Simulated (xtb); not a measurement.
Here is a job for xtb.
```
$ xtb mol.xyz --gfn 1 --json

# file mol.xyz
14

O      0.87537310     1.89876563    -0.35725549
C      0.37959572     0.82337841    -0.15491983
C      1.12822729    -0.48061669     0.02883662
C      0.06033799    -1.56791212    -0.04754620
C     -1.19163010    -0.88596563     0.50924683
C     -1.10303578     0.53525941    -0.03911772
H      1.92578836    -0.58504964    -0.70535867
H      1.59131385    -0.45285207     1.01834905
H      0.33028268    -2.46089812     0.51376258
H     -0.10497291    -1.85408406    -1.08762352
H     -1.14947978    -0.86694046     1.59958820
H     -2.10743946    -1.39392016     0.21152703
H     -1.52542668     0.59576747    -1.04523879
H     -1.60402156     1.28299175     0.57403985
```

What does this run give for the dipole moment, HOMO-LUMO gap, partial charges in atom order, total energy?


- dipole moment = 3.96 D
- HOMO-LUMO gap = 4.42 eV
- partial charges in atom order = O1 -0.48, C2 0.40, C3 -0.10, C4 -0.05, C5 -0.05, C6 -0.10, H7 0.06, H8 0.06, H9 0.03, H10 0.03, H11 0.03, H12 0.03, H13 0.06, H14 0.06
- total energy = -19.594984 Ha
